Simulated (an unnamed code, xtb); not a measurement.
One start relaxed at several levels (xtb for GFN2-xTB, else the unnamed code in def2-TZVP; the unnamed code runs restricted): SiCl2(CH3)2, start shape: trigonal monopyramidal, C at the apex.

```xyz
11

Si    -0.2112    -0.9467    -0.1428
C      0.3707     0.2866     1.1554
H      0.5373    -0.2310     2.1000
H      1.3009     0.7495     0.8263
H     -0.3890     1.0561     1.2924
C     -0.3105     0.4383    -1.4142
H     -0.0122     1.3791    -0.9514
H      0.3565     0.2162    -2.2471
H     -1.3334     0.5228    -1.7810
Cl    -1.9181    -1.4156     1.0677
Cl     1.6090    -2.0556     0.0948
```
Charge 0, spin multiplicity 1.

The start has about Cs symmetry, which a relaxation tends to keep; saddle points are then followed down their imaginary modes, and whether a run stops on one can hang on numerical noise. Bonds are judged by distance (1.2 times the sum of covalent radii, 1.32 for bridging hydrogen, 1.5 where pieces are held stiffly; atoms across a flat four-ring of two O, N, S or halogen bridges, and doubly bridged s-block atoms, are not joined). At each level the first stationary point is already about tetrahedral at Si (42 kcal/mol below the start at PBE, 45 at PBE0); its imaginary mode turns a methyl group, and the lowering in the table comes from that turn.

```tsv
level	first stationary point	lowering from it (kcal/mol)	final structure	point group	Cl–Si bonds (Å)	C–Si bonds (Å)	C–H bonds (Å)	lowest mode (cm⁻¹)	rough cost (core-s, shared machine)
GFN2-xTB	first-order saddle, 101i cm⁻¹	0.6	same bonds, tetrahedral	C2v	2.033	1.901	1.086 to 1.087	96	-
PBE	first-order saddle, 154i cm⁻¹	1.4	same bonds, tetrahedral	C2v	2.076	1.864	1.098 to 1.100	150	500
PBE0	first-order saddle, 161i cm⁻¹	1.5	same bonds, tetrahedral	C2v	2.059	1.852	1.091 to 1.093	156	1000
```
